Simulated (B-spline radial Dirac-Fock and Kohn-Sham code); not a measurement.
**Magnetic form factor of the 5f shell of Pu⁹⁺**

System: Pu⁹⁺, configuration [Xe] 4f14 5d10 5f3 6s2 6p2.

The run's input, task.json:

```json
{"items": [{
  "Z": 94,
  "q": 9,
  "cfg": [[1, 0, 2], [2, 0, 2], [2, 1, 6], [3, 0, 2], [3, 1, 6], [3, 2, 10], [4, 0, 2], [4, 1, 6], [4, 2, 10], [4, 3, 14], [5, 0, 2], [5, 1, 6], [5, 2, 10], [5, 3, 3], [6, 0, 2], [6, 1, 2]],
  "A": 244,
  "rrms": 5.8948,
  "do": ["scatter"],
  "s": [0.0, 0.09, 0.11, 0.14, 0.16, 0.19, 0.23, 0.28, 0.33, 0.4, 0.48, 0.58, 0.69, 0.83, 0.99, 1.19, 1.43, 1.71, 2.05, 2.46, 2.94, 3.53, 4.23],
  "pz": [0, 0.1, 0.2, 0.3, 0.4, 0.5, 0.6, 0.8, 1.0, 1.2, 1.4, 1.6, 1.8, 2.0, 2.5, 3.0, 4.0, 5.0, 7.0, 10.0, 15.0, 20.0, 30.0, 40.0, 60.0, 100.0],
  "hv_scatter": [2000, 5000, 10000, 50000, 100000, 200000, 500000, 1000000]
}]}
```

Command: `python xray_run.py task.json out`

These are calculated numbers from a radial finite-basis atomic code; the model is Dirac-Fock densities. ⟨j_K⟩ is the integral of the 5f radial density with the spherical Bessel function j_K(4πsr), s = sin θ/λ.

```tsv
s (Å⁻¹)	⟨j0⟩	⟨j2⟩	⟨j4⟩	⟨j6⟩
0	1.0000	0.0000	0.0000	0.0000
0.09	0.9221	0.0307	0.0004	0.0000
0.11	0.8857	0.0446	0.0008	0.0000
0.14	0.8213	0.0686	0.0021	0.0000
0.16	0.7729	0.0861	0.0034	0.0001
0.19	0.6947	0.1132	0.0063	0.0002
0.23	0.5846	0.1485	0.0123	0.0006
0.28	0.4475	0.1867	0.0231	0.0018
0.33	0.3211	0.2140	0.0374	0.0040
0.4	0.1757	0.2302	0.0607	0.0094
0.48	0.0619	0.2196	0.0870	0.0192
0.58	-0.0101	0.1775	0.1108	0.0353
0.69	-0.0293	0.1189	0.1198	0.0535
0.83	-0.0134	0.0553	0.1083	0.0701
0.99	0.0128	0.0123	0.0789	0.0752
1.19	0.0296	-0.0052	0.0416	0.0649
1.43	0.0283	-0.0014	0.0124	0.0430
```

Radial moments of the shell: ⟨r²⟩ = 1.357, ⟨r⁴⟩ = 2.957, ⟨r⁶⟩ = 9.547 in powers of bohr.
